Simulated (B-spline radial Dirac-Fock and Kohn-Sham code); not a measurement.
**X-ray scattering factor of Pt⁸⁺**

System: platinum as Pt⁸⁺ in the configuration [Xe] 4f14 5d2.

These are calculated numbers from an atomic code on a B-spline grid; the model is relativistic Hartree-Fock (Dirac-Fock) wave functions, averaged over the configuration. f₀ is the Fourier transform of the spherical electron density, S the Waller-Hartree incoherent function, and s = sin θ/λ. The electron scattering factor follows from the Mott-Bethe formula f_e = 0.023934 Å⁻¹·(Z − f₀)/s².

```csv
s (Å⁻¹),f₀,S,f_e (Å)
0,70.000,0.000,–
0.05,69.594,0.383,80.477
0.07,69.210,0.739,42.937
0.09,68.706,1.198,27.463
0.11,68.088,1.748,19.605
0.13,67.366,2.374,15.059
0.17,65.645,3.800,10.232
0.21,63.622,5.370,7.803
0.27,60.208,7.818,5.841
0.33,56.578,10.241,4.708
0.42,51.182,13.722,3.639
0.52,45.695,17.351,2.859
0.66,39.197,21.886,2.132
0.82,33.218,26.203,1.594
1.03,27.075,30.929,1.149
1.3,21.437,36.141,0.801
1.62,17.362,41.450,0.553
2.04,14.360,47.106,0.366
2.55,11.706,51.946,0.244
3.2,8.752,55.973,0.162
4.02,6.292,59.376,0.106
5.04,4.897,62.247,0.069
6.31,3.972,64.594,0.044
```

f₀ starts at the number of electrons, 70, and has fallen to half at s ≈ 0.77 Å⁻¹. The sum of ⟨r²⟩ over the electrons is 22.20 bohr². For an ion f_e diverges as s goes to zero, because of the net charge.
